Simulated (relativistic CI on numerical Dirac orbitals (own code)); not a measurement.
## Inner-shell lines of Cn LXXXIV

These numbers are calculated, not measured: Dirac-Coulomb-Breit CI, orbitals from a KLI potential per configuration, model QED, valence Slater integrals scaled by 0.9 (own radial code, finite nucleus).

CI space (outside the closed core 1s2 2s2 3s2 3p6 3d10): 2p6.4s, 2p5.4s2, 2p5.4s.4d, 2p5.4s.5s, 2p5.4p.4d, 2p6.4p, 2p5.4s.4p. Levels of other configurations are missing.

The table holds the strongest lines. The upper levels have an inner-shell vacancy. Auger decay, open to those above the ionisation limit, is not computed, and radiative decays to configurations outside the model are missing too. Absolute energies can be off by a few tenths of a per cent, and at this charge the scaling can make term splittings too narrow, so close lines can change order. LS names give the leading component, which can be well under half, for lower levels too. Brackets number the levels in order of energy.

| λ (Å) | Upper | Lower | A (s⁻¹) | gA (s⁻¹) |
| --- | --- | --- | --- | --- |
| 0.460267 | 2p5.4p.4d 2D_5/2 [61] | 2p6.4p 2P°_3/2 [3] | 3.48e+14 | 2.09e+15 |
| 0.460138 | 2p5.4p.4d 2P_3/2 [63] | 2p6.4p 2P°_3/2 [3] | 4.53e+14 | 1.81e+15 |
| 0.460056 | 2p5.4p.4d 2P_1/2 [44] | 2p6.4p 2P°_1/2 [2] | 4.04e+15 | 8.09e+15 |
| 0.460037 | 2p5.4p.4d 2P_1/2 [64] | 2p6.4p 2P°_3/2 [3] | 9.32e+14 | 1.86e+15 |
| 0.459985 | 2p5.4p.4d 2D_3/2 [45] | 2p6.4p 2P°_1/2 [2] | 3.97e+15 | 1.59e+16 |
| 0.459969 | 2p5.4s.4d 2P°_3/2 [33] | 2p6.4s 2S_1/2 [1] | 3.76e+15 | 1.50e+16 |
| 0.459958 | 2p5.4p.4d 2D_5/2 [66] | 2p6.4p 2P°_3/2 [3] | 2.93e+15 | 1.76e+16 |
| 0.459848 | 2p5.4s.4d 2P°_1/2 [34] | 2p6.4s 2S_1/2 [1] | 4.02e+15 | 8.05e+15 |
| 0.459728 | 2p5.4p.4d 2P_3/2 [68] | 2p6.4p 2P°_3/2 [3] | 7.97e+14 | 3.19e+15 |
| 0.459727 | 2p5.4p.4d 2D_5/2 [69] | 2p6.4p 2P°_3/2 [3] | 7.74e+14 | 4.64e+15 |
| 0.459702 | 2p5.4p.4d 2P_3/2 [70] | 2p6.4p 2P°_3/2 [3] | 2.71e+15 | 1.09e+16 |
| 0.459656 | 2p5.4p.4d 2S_1/2 [71] | 2p6.4p 2P°_3/2 [3] | 3.13e+15 | 6.27e+15 |
| 0.330467 | 2p5.4p.4d 2D_3/2 [94] | 2p6.4p 2P°_1/2 [2] | 3.04e+15 | 1.22e+16 |
| 0.330363 | 2p5.4s.4d 4D°_1/2 [86] | 2p6.4s 2S_1/2 [1] | 3.36e+15 | 6.73e+15 |
| 0.330317 | 2p5.4p.4d 4D_3/2 [102] | 2p6.4p 2P°_3/2 [3] | 9.38e+14 | 3.75e+15 |
| 0.330303 | 2p5.4p.4d 2P_1/2 [95] | 2p6.4p 2P°_1/2 [2] | 3.26e+15 | 6.51e+15 |
| 0.3303 | 2p5.4s.4d 2P°_3/2 [88] | 2p6.4s 2S_1/2 [1] | 3.29e+15 | 1.31e+16 |
| 0.330263 | 2p5.4p.4d 4D_3/2 [105] | 2p6.4p 2P°_3/2 [3] | 2.33e+15 | 9.31e+15 |
| 0.330235 | 2p5.4p.4d 4P_1/2 [106] | 2p6.4p 2P°_3/2 [3] | 3.16e+15 | 6.33e+15 |
| 0.330227 | 2p5.4p.4d 2D_5/2 [107] | 2p6.4p 2P°_3/2 [3] | 3.09e+15 | 1.85e+16 |

Run time: the calculation behind this took 0.66 s (wall time) on one thread (processor not recorded).
